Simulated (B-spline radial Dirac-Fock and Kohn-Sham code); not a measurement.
## Ionisation of each subshell: Mt⁶³⁺

System: Mt⁶³⁺, [Kr] 4d10 (predicted ground configuration); nuclear rms radius 6.0196 fm (A = 277).

The run's input, task.json:

```json
{"items": [{
  "Z": 109,
  "q": 63,
  "cfg": [[1, 0, 2], [2, 0, 2], [2, 1, 6], [3, 0, 2], [3, 1, 6], [3, 2, 10], [4, 0, 2], [4, 1, 6], [4, 2, 10]],
  "A": 277,
  "rrms": 6.0196,
  "do": ["binding"]
}]}
```

Launch: `python xray_run.py task.json out`

The computed values come from a radial finite-basis atomic code: Dirac-Fock ΔSCF + Breit + QED. No correlation. Energies are counted from the vacuum level.

All terms are in eV, carry their sign (relaxation lowers the binding energy) and add up to the binding energy; ⟨r⟩ is the mean radius of the orbital in the initial state.

| subshell | −ε (Koopmans) | relaxation | Breit | QED | binding energy | ⟨r⟩ (bohr) |
| --- | --- | --- | --- | --- | --- | --- |
| 1s | 182383.3 | -87.00 | -889.83 | -477.26 | 180929.2 | 0.010 |
| 2s | 39637.5 | -36.82 | -124.95 | -89.30 | 39386.4 | 0.042 |
| 2p1/2 | 38589.3 | -44.30 | -206.93 | -16.67 | 38321.4 | 0.033 |
| 2p3/2 | 29284.6 | -33.59 | -93.44 | -13.33 | 29144.3 | 0.046 |
| 3s | 13186.5 | -11.28 | -28.43 | -20.71 | 13126.1 | 0.111 |
| 3p1/2 | 12701.3 | -12.90 | -45.96 | -4.49 | 12637.9 | 0.103 |
| 3p3/2 | 10406.3 | -9.38 | -20.26 | -4.11 | 10372.5 | 0.125 |
| 3d3/2 | 9677.5 | -12.17 | -18.86 | 1.09 | 9647.6 | 0.107 |
| 3d5/2 | 9272.5 | -11.03 | -12.92 | 0.20 | 9248.7 | 0.113 |
| 4s | 5929.4 | -2.07 | -9.21 | -6.62 | 5911.5 | 0.229 |
| 4p1/2 | 5700.2 | -2.31 | -14.46 | -1.37 | 5682.1 | 0.223 |
| 4p3/2 | 4950.8 | -1.63 | -6.12 | -1.37 | 4941.7 | 0.256 |
| 4d3/2 | 4602.8 | -1.92 | -5.64 | 0.30 | 4595.5 | 0.244 |
| 4d5/2 | 4469.2 | -1.67 | -3.78 | 0.02 | 4463.8 | 0.253 |

For the deepest level, K (1s), the Breit terms make up -0.492 % of the binding energy, QED -0.264 % and orbital relaxation -0.048 %.

Spin-orbit splittings: 2p 9177.1 eV, 3p 2265.4 eV, 3d 398.8 eV, 4p 740.4 eV, 4d 131.8 eV.

Going to the tabulated ground configuration of the next ion removes an electron from N5 (4d5/2), computed at 4463.8 eV. NIST lists 4464 ± 19 eV as the ionisation energy of this species (theoretical), +0.21 eV from the computed value, within the stated uncertainty.
